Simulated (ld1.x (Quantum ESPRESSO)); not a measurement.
## Logarithmic derivatives: lanthanum (La), RRKJ

ld1.x (Quantum ESPRESSO) 7.5 input, shortened:

```
&input
   title='La', zed=57., rel=2, dft='PBE', iswitch=3,
   config='[Xe] 4f0 5d1 6s2 6p0', rel_dist='average'
 /
 &inputp
   pseudotype=2, tm=.false., lloc=0,
   nlcc=.false.
 /
4
5P  2  1   6.00   0.00  2.62  2.62  0.0
5D  3  2   1.00   0.00  1.92  1.92  0.0
4F  4  3   0.00   0.00  1.26  1.26  0.0
5S  1  0   2.00   0.00  2.04  2.04  0.0
 &test
   configts(1)='4f0 5s2 5p6 5d1 6s2 6p0'
 /
```

Open shells are filled in proportion to 2j + 1 (rel_dist='average').

Occupied shells without a wave of their own: 6s. They enter only through the test configuration that unscreens the potential.

The phase is arctan(r·u′/u) with u = r·R(r), unwrapped; energies in Ry, scanned from -5 to 5 Ry. A pole is an energy at which the radial function vanishes at the test radius. The pseudo phase is shifted by a multiple of π to meet the all-electron one at the reference energy, and phase errors are pseudo minus all-electron; the curves can meet again beyond the range given. Levels narrower than the energy grid can be missing from the lists of poles.

Q: For each channel, where are the poles, and over which energies does the pseudopotential scatter like the atom?

A:

```json
{"channel": "s", "radius (bohr)": "2.86", "reference energy (Ry)": "-2.86", "poles, all-electron": "-2.70, 3.68", "poles, pseudo": "-2.70, 2.69", "unbroken range about the reference energy with phases within 0.05 rad": "below -0.4", "phase error 1 Ry above the reference energy (rad)": "-0.003"}
{"channel": "p1/2", "radius (bohr)": "2.86", "reference energy (Ry)": "-1.77", "poles, all-electron": "-1.47, 4.78", "poles, pseudo": "-1.47", "unbroken range about the reference energy with phases within 0.05 rad": "below 0.9", "phase error 1 Ry above the reference energy (rad)": "+0.001"}
{"channel": "p3/2", "radius (bohr)": "2.86", "reference energy (Ry)": "-1.59", "poles, all-electron": "-1.22", "poles, pseudo": "-1.22, 4.63", "unbroken range about the reference energy with phases within 0.05 rad": "below 0.8", "phase error 1 Ry above the reference energy (rad)": "-0.004"}
{"channel": "d3/2", "radius (bohr)": "2.86", "reference energy (Ry)": "-0.24", "poles, all-electron": "0.83", "poles, pseudo": "0.83", "unbroken range about the reference energy with phases within 0.05 rad": "below 2.9", "phase error 1 Ry above the reference energy (rad)": "-0.002"}
{"channel": "d5/2", "radius (bohr)": "2.86", "reference energy (Ry)": "-0.22", "poles, all-electron": "0.89", "poles, pseudo": "0.88", "unbroken range about the reference energy with phases within 0.05 rad": "below 2.9", "phase error 1 Ry above the reference energy (rad)": "-0.002"}
{"channel": "f5/2", "radius (bohr)": "2.86", "reference energy (Ry)": "-0.33", "poles, all-electron": "-0.25, 3.66", "poles, pseudo": "-0.25, 3.92", "unbroken range about the reference energy with phases within 0.05 rad": "below 1.4", "phase error 1 Ry above the reference energy (rad)": "+0.003"}
{"channel": "f7/2", "radius (bohr)": "2.86", "reference energy (Ry)": "-0.31", "poles, all-electron": "-0.23, 3.68", "poles, pseudo": "-0.23, 3.93", "unbroken range about the reference energy with phases within 0.05 rad": "below 1.4", "phase error 1 Ry above the reference energy (rad)": "+0.003"}
```

A Bessel basis up to 400 Ry misses an occupied level by 0.27 Ry, so cutoffs and ghosts were not judged.

Phases in the d5/2 channel:

| E (Ry) | all-electron | pseudo |
| --- | --- | --- |
| -5.00 | 1.407 | 1.407 |
| -4.74 | 1.402 | 1.402 |
| -4.48 | 1.397 | 1.396 |
| -4.22 | 1.390 | 1.390 |
| -3.96 | 1.384 | 1.383 |
| -3.70 | 1.376 | 1.376 |
| -3.44 | 1.367 | 1.367 |
| -3.18 | 1.357 | 1.357 |
| -2.92 | 1.346 | 1.345 |
| -2.66 | 1.332 | 1.331 |
| -2.40 | 1.315 | 1.315 |
| -2.14 | 1.294 | 1.294 |
| -1.88 | 1.267 | 1.267 |
| -1.62 | 1.231 | 1.230 |
| -1.36 | 1.178 | 1.178 |
| -1.10 | 1.095 | 1.095 |
| -0.84 | 0.944 | 0.943 |
| -0.58 | 0.602 | 0.602 |
| -0.32 | -0.217 | -0.217 |
| -0.06 | -0.987 | -0.987 |
| 0.20 | -1.301 | -1.302 |
| 0.46 | -1.447 | -1.448 |
| 0.72 | -1.531 | -1.533 |
| 0.98 | -1.590 | -1.592 |
| 1.24 | -1.636 | -1.639 |
| 1.50 | -1.676 | -1.681 |
| 1.76 | -1.715 | -1.721 |
| 2.02 | -1.757 | -1.766 |
| 2.28 | -1.805 | -1.819 |
| 2.54 | -1.866 | -1.888 |
| 2.80 | -1.952 | -1.989 |
| 3.06 | -2.086 | -2.159 |
| 3.32 | -2.327 | -2.489 |
| 3.58 | -2.802 | -3.123 |
| 3.84 | -3.502 | -3.793 |
| 4.10 | -3.997 | -4.156 |
| 4.36 | -4.247 | -4.337 |
| 4.62 | -4.383 | -4.442 |
| 4.88 | -4.467 | -4.509 |

Time and hardware: the calculation behind this took 3.3 s of wall time on one thread (processor not recorded).
